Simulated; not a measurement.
PBE against PBE0 for [RuO]+. Each level is taken at its own relaxed geometries (where no basis is named, def2-TZVP with def2 ECPs; DFT functionals carry a dispersion term only where D3 is named).

The structure compared is the lowest at PBE0 among those that both levels reach and that pass the checks made (modes over 15 cm⁻¹, clear bonding, no singlet with degenerate open orbitals and, where defined, T1 under 0.022 for singlets or 0.03 for open shells and <S²> within 0.1 of the pure value). Its geometry at PBE0:

```xyz
2

Ru     0.0279     0.0018    -0.8264
O     -0.0279    -0.0018     0.8264
```
Charge +1, spin multiplicity 4.

```csv
quantity,PBE,r2SCAN,B3LYP (VWN5),PBE0,PBE − PBE0
sextet above quartet (kcal/mol),6.8,1.0,8.0,6.1,+0.7
mean O–Ru bond of the quartet (Å),1.679,1.666,1.671,1.654,+0.025
highest mode of the quartet (cm⁻¹),965,1004,990,1031,-66
```

Energy differences are electronic, without zero-point terms. Open shells are unrestricted. Multiplicity 2 is left out (<S²> = 1.120 at PBE0). Multiplicity 8 is left out (unconverged or unlike at the two levels, or too high above the lowest end found). The multiplicity alone is fixed; the levels may sit in different spatial states. CCSD(T) was run as well and its T1 diagnostic is 0.059 or more at all its ends: a warning sign that the checks above can't see in DFT.

PBE0 is itself an approximate functional, so these are differences between two approximations. Differences are taken before rounding.
Like structures have the same bonds, angles within 12° and torsions within 30°; open shells and d-metal species must also agree within 0.045 Å and 12 % in the top mode, and such a diatomic may not be both longer by over 0.015 Å and stiffer by over 3 % at one level, to screen out the grossest mismatches of electronic state.
Spin–orbit coupling is left out, which matters for heavy atoms.
Bonds are judged by distance (1.2 times the sum of covalent radii, 1.32 for bridging hydrogen, 1.5 where pieces are held stiffly; atoms across a flat four-ring of two O, N, S or halogen bridges, and doubly bridged s-block atoms, are not joined).
